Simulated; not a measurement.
Reaction (cleavage of the B–Si bond): `CS[SiH2]BO` + NH₃ → `NBO` + `CS[SiH3]`

Computed with an electronic-structure code on PBE0-D4/def2-TZVP structures; ΔE is electronic, products minus reactants. CCSD(T)/CBS is the MP2 limit (def2-TZVPP, def2-QZVPP) plus CCSD(T) − MP2 in def2-TZVPP, frozen cores. This one scheme is used for every species. One conformer a species, not always the lowest.

`CS[SiH2]BO`:

```xyz
12

C    -0.696    1.291   -1.349
S     0.333    1.934    0.001
Si    1.155    0.098    0.723
B    -0.348   -1.150    1.284
O    -0.632   -2.295    0.626
H    -1.165    2.151   -1.825
H    -1.479    0.630   -0.976
H    -0.091    0.768   -2.091
H     2.039    0.488    1.853
H     1.995   -0.537   -0.345
H    -1.078   -0.887    2.200
H    -0.033   -2.491   -0.100
```

NH₃:

Z-matrix (Å, degrees):
```
N
H 1 1.013
H 1 1.013 2 107.1
H 1 1.013 2 107.1 3 -114.5
```

`NBO`:

Cartesian coordinates in Å:
```
N -0.812 -0.680 0.138
B 0.100 0.329 -0.181
O 1.362 0.268 0.351
H -0.581 -1.450 0.742
H -1.750 -0.695 -0.217
H -0.231 1.226 -0.909
H 1.912 1.001 0.076
```

`CS[SiH3]`:

Z-matrix (Å, degrees):
```
C
S 1 1.816
H 1 1.090 2 106.8
H 1 1.090 2 111.1 3 118.6
H 1 1.090 2 111.1 3 -118.6
Si 2 2.124 1 99.1 3 -180.0
H 6 1.483 2 106.4 1 179.9
H 6 1.488 2 111.1 1 60.0
H 6 1.488 2 111.1 1 -60.2
```

```json
{"level": "HF/def2-QZVPP", "ΔE (eV)": "-1.68"}
{"level": "CCSD/CBS(def2)", "ΔE (eV)": "-1.48"}
```

(1) What does CCSD(T)/CBS give? (Estimate.)

Largest T1 diagnostic among the species: 0.013.

Results:

(1) The program gave: -1.44 eV. The listed levels differ from it by -0.24, -0.04 eV.

The D4 term adds +0.06 eV with B3LYP and +0.04 eV with PBE0; it sums over pairs of atoms, weighted by their polarisabilities, and B3LYP, whose exchange is more repulsive, gets the larger term. From PBE to PBE0 (25 % exact exchange), in def2-TZVPP and without D4, ΔE moves by −0.06 eV.

B3LYP here is the variant with VWN-RPA as its local correlation; programs differ in this.

CCSD(T)/CBS has its own doubt, a few kJ/mol and more with outer-core shells, so smaller differences from it don't rank the levels.

Wall times of runs on species here (4 to 12 atoms): PBE0-D4/def2-TZVPP single point (4 runs), 0.46 to 4.4 s each; PBE0-D4/def2-TZVP relaxation (4 runs), 2.4 to 86 s each; CCSD(T)/def2-TZVPP single point (4 runs), 1.6 s to 4 min each; PBE0-D4/def2-TZVP vibrational analysis (3 runs), 7.5 to 62 s each. They ran on 2 to 4 threads of various AMD EPYC and Arm Neoverse processors (where recorded). Some hosts were shared with other jobs. The program was a development build.
